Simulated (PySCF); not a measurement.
Al2(mu-NH2)2(H)4 (Al2H8N2), SMILES [NH2][AlH2].[NH2][AlH2] (of the two monomers; the molecule is their bridged dimer), neutral, multiplicity 1.

Geometry optimised at PBE0-D3(BJ)/def2-SVP. The isomer is the one that the SMILES or the coordinates give; other isomers of the formula were not compared.

Method: B3LYP/def2-TZVP in PySCF.

Gas-phase values at a fixed geometry.

### Question
Estimate the frontier levels, gap, dipole moment and polarisability. (The exact figures need the calculation; the answer reports its results.)

### Answer

| Property | Result |
|---|---|
| highest occupied level | -7.78 eV |
| lowest empty level | -0.48 eV |
| orbital gap | 7.30 eV |
| dipole moment | 0.00 D |
| quadrupole, principal values (traceless, Buckingham form, about the centre of nuclear charge) | -15.26, -4.60, 19.86 D·Å |
| mean static polarisability | 68.6 bohr³ (10.16 Å³) |
| polarisability, principal values | 63.4, 66.2, 76.1 bohr³ |
